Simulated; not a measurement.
Problem. Charge is removed step by step from the 6s1/2 level of Cf, starting from [Rn] 5f10 7s2. Method: Dirac Kohn-Sham, PBE, spin-unpolarised, spherical densities, point nucleus; open shells fill j = l - 1/2 first; computed with a radial shooting solver on a logarithmic mesh with Libxc functionals. At the starting occupation the eigenvalue is -55.839 eV. Estimate the energy to remove one whole electron from this level, the eigenvalue at the end, and how far E(n) bends from a straight line.

Solution. Delta-SCF 61.462 eV; final eigenvalue -67.406 eV; the deviation from the straight line is -1.450 eV at 0.5 electron removed, the largest on the grid computed. Slater's transition state (half an electron removed) gives 61.383 eV. Integrating minus the eigenvalue over the occupation (Janak's theorem) gives 61.462 eV. The mean slope of the eigenvalue, de/dn, is 11.6 eV per electron.

Cost: 5 timed runs behind this took 0.31 to 0.32 s of wall time each (median 0.31 s), on one thread (processor not recorded).
